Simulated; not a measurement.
Results of a calculation; reference values are marked as such.
All-electron atom: the rutherfordium ion Rf3+ in [Rn] 5f14 6f1 (not the ground configuration).

Level of theory: scalar-relativistic Kohn-Sham, LDA (Slater exchange, VWN5 correlation), spin-polarised, spherical densities, point nucleus; open shells are filled with parallel spins first (spin-orbit coupling, left out, can overturn this in heavy ions) (a radial shooting solver on a logarithmic mesh with Libxc functionals).

Energy parts (eV):
part                       energy
total                 -1047747.73
kinetic                1321480.38
electron-nucleus      -2732245.84
Hartree                 378644.94
exchange-correlation    -15627.20

Orbitals (lengths in bohr, moments of r in powers of bohr; <r^-3> diverges for s and p1/2; r(max) is where P^2 peaks; r(90%) holds 90 % of the orbital's charge):
[
 {"orbital": "1s down", "occ.": "1", "eigenvalue (eV)": "-158233.5", "<r^-3>": "-", "<r^2>": "0.0001799", "r(max)": "0.006315", "r(90%)": "0.0211"},
 {"orbital": "1s up", "occ.": "1", "eigenvalue (eV)": "-158233.5", "<r^-3>": "-", "<r^2>": "0.0001799", "r(max)": "0.006315", "r(90%)": "0.0211"},
 {"orbital": "2s down", "occ.": "1", "eigenvalue (eV)": "-31120.53", "<r^-3>": "-", "<r^2>": "0.002646", "r(max)": "0.03935", "r(90%)": "0.0740"},
 {"orbital": "2s up", "occ.": "1", "eigenvalue (eV)": "-31120.53", "<r^-3>": "-", "<r^2>": "0.002646", "r(max)": "0.03935", "r(90%)": "0.0740"},
 {"orbital": "2p down", "occ.": "3", "eigenvalue (eV)": "-24435.80", "<r^-3>": "81770", "<r^2>": "0.002578", "r(max)": "0.03522", "r(90%)": "0.0752"},
 {"orbital": "2p up", "occ.": "3", "eigenvalue (eV)": "-24435.80", "<r^-3>": "81770", "<r^2>": "0.002578", "r(max)": "0.03522", "r(90%)": "0.0752"},
 {"orbital": "3s up", "occ.": "1", "eigenvalue (eV)": "-8175.946", "<r^-3>": "-", "<r^2>": "0.01707", "r(max)": "0.1127", "r(90%)": "0.180"},
 {"orbital": "3s down", "occ.": "1", "eigenvalue (eV)": "-8175.943", "<r^-3>": "-", "<r^2>": "0.01707", "r(max)": "0.1127", "r(90%)": "0.180"},
 {"orbital": "3p up", "occ.": "3", "eigenvalue (eV)": "-6373.000", "<r^-3>": "20840", "<r^2>": "0.01951", "r(max)": "0.1191", "r(90%)": "0.194"},
 {"orbital": "3p down", "occ.": "3", "eigenvalue (eV)": "-6372.997", "<r^-3>": "20840", "<r^2>": "0.01951", "r(max)": "0.1191", "r(90%)": "0.194"},
 {"orbital": "3d up", "occ.": "5", "eigenvalue (eV)": "-5120.682", "<r^-3>": "2027", "<r^2>": "0.01646", "r(max)": "0.09803", "r(90%)": "0.184"},
 {"orbital": "3d down", "occ.": "5", "eigenvalue (eV)": "-5120.679", "<r^-3>": "2027", "<r^2>": "0.01646", "r(max)": "0.09803", "r(90%)": "0.184"},
 {"orbital": "4s up", "occ.": "1", "eigenvalue (eV)": "-2250.715", "<r^-3>": "-", "<r^2>": "0.07693", "r(max)": "0.2498", "r(90%)": "0.373"},
 {"orbital": "4s down", "occ.": "1", "eigenvalue (eV)": "-2250.713", "<r^-3>": "-", "<r^2>": "0.07693", "r(max)": "0.2498", "r(90%)": "0.373"},
 {"orbital": "4p up", "occ.": "3", "eigenvalue (eV)": "-1666.290", "<r^-3>": "5840", "<r^2>": "0.09400", "r(max)": "0.2741", "r(90%)": "0.415"},
 {"orbital": "4p down", "occ.": "3", "eigenvalue (eV)": "-1666.288", "<r^-3>": "5840", "<r^2>": "0.09400", "r(max)": "0.2741", "r(90%)": "0.415"},
 {"orbital": "4d up", "occ.": "5", "eigenvalue (eV)": "-1189.324", "<r^-3>": "529.5", "<r^2>": "0.1014", "r(max)": "0.2765", "r(90%)": "0.438"},
 {"orbital": "4d down", "occ.": "5", "eigenvalue (eV)": "-1189.322", "<r^-3>": "529.5", "<r^2>": "0.1014", "r(max)": "0.2765", "r(90%)": "0.438"},
 {"orbital": "4f up", "occ.": "7", "eigenvalue (eV)": "-719.2280", "<r^-3>": "123.3", "<r^2>": "0.09412", "r(max)": "0.2348", "r(90%)": "0.436"},
 {"orbital": "4f down", "occ.": "7", "eigenvalue (eV)": "-719.2247", "<r^-3>": "123.3", "<r^2>": "0.09412", "r(max)": "0.2348", "r(90%)": "0.436"},
 {"orbital": "5s up", "occ.": "1", "eigenvalue (eV)": "-558.4080", "<r^-3>": "-", "<r^2>": "0.3068", "r(max)": "0.5037", "r(90%)": "0.737"},
 {"orbital": "5s down", "occ.": "1", "eigenvalue (eV)": "-558.3993", "<r^-3>": "-", "<r^2>": "0.3068", "r(max)": "0.5037", "r(90%)": "0.737"},
 {"orbital": "5p up", "occ.": "3", "eigenvalue (eV)": "-368.2482", "<r^-3>": "1570", "<r^2>": "0.4037", "r(max)": "0.5694", "r(90%)": "0.851"},
 {"orbital": "5p down", "occ.": "3", "eigenvalue (eV)": "-368.2386", "<r^-3>": "1570", "<r^2>": "0.4037", "r(max)": "0.5694", "r(90%)": "0.851"},
 {"orbital": "5d up", "occ.": "5", "eigenvalue (eV)": "-201.3795", "<r^-3>": "120.9", "<r^2>": "0.5377", "r(max)": "0.6318", "r(90%)": "0.997"},
 {"orbital": "5d down", "occ.": "5", "eigenvalue (eV)": "-201.3706", "<r^-3>": "120.9", "<r^2>": "0.5377", "r(max)": "0.6318", "r(90%)": "0.997"},
 {"orbital": "6s up", "occ.": "1", "eigenvalue (eV)": "-109.9306", "<r^-3>": "-", "<r^2>": "1.434", "r(max)": "1.042", "r(90%)": "1.61"},
 {"orbital": "6s down", "occ.": "1", "eigenvalue (eV)": "-109.9201", "<r^-3>": "-", "<r^2>": "1.433", "r(max)": "1.042", "r(90%)": "1.61"},
 {"orbital": "6p up", "occ.": "3", "eigenvalue (eV)": "-64.9445", "<r^-3>": "252.5", "<r^2>": "2.285", "r(max)": "1.275", "r(90%)": "2.05"},
 {"orbital": "6p down", "occ.": "3", "eigenvalue (eV)": "-64.8900", "<r^-3>": "253.2", "<r^2>": "2.277", "r(max)": "1.275", "r(90%)": "2.05"},
 {"orbital": "5f up", "occ.": "7", "eigenvalue (eV)": "-49.5030", "<r^-3>": "16.52", "<r^2>": "1.039", "r(max)": "0.7420", "r(90%)": "1.46"},
 {"orbital": "5f down", "occ.": "7", "eigenvalue (eV)": "-49.4880", "<r^-3>": "16.53", "<r^2>": "1.037", "r(max)": "0.7420", "r(90%)": "1.46"},
 {"orbital": "6f up", "occ.": "1", "eigenvalue (eV)": "-12.0372", "<r^-3>": "0.4461", "<r^2>": "20.37", "r(max)": "3.812", "r(90%)": "6.20"},
 {"orbital": "6f down", "occ.": "0", "eigenvalue (eV)": "-11.2494", "<r^-3>": "0.4425", "<r^2>": "21.29", "r(max)": "3.827", "r(90%)": "6.39"}
]

The highest occupied level is 6f up at -12.037 eV. Spin moment in Bohr magnetons: 1. Summed over all electrons, <r^2> = 63.25 bohr^2, which gives a Langevin (diamagnetic) susceptibility term of -50.1 x 10^-6 cm^3/mol. The density falls to 0.001 e/bohr^3 at r = 4.52 bohr.

Run time: the run behind this took 0.36 s of wall time on one thread (processor not recorded).
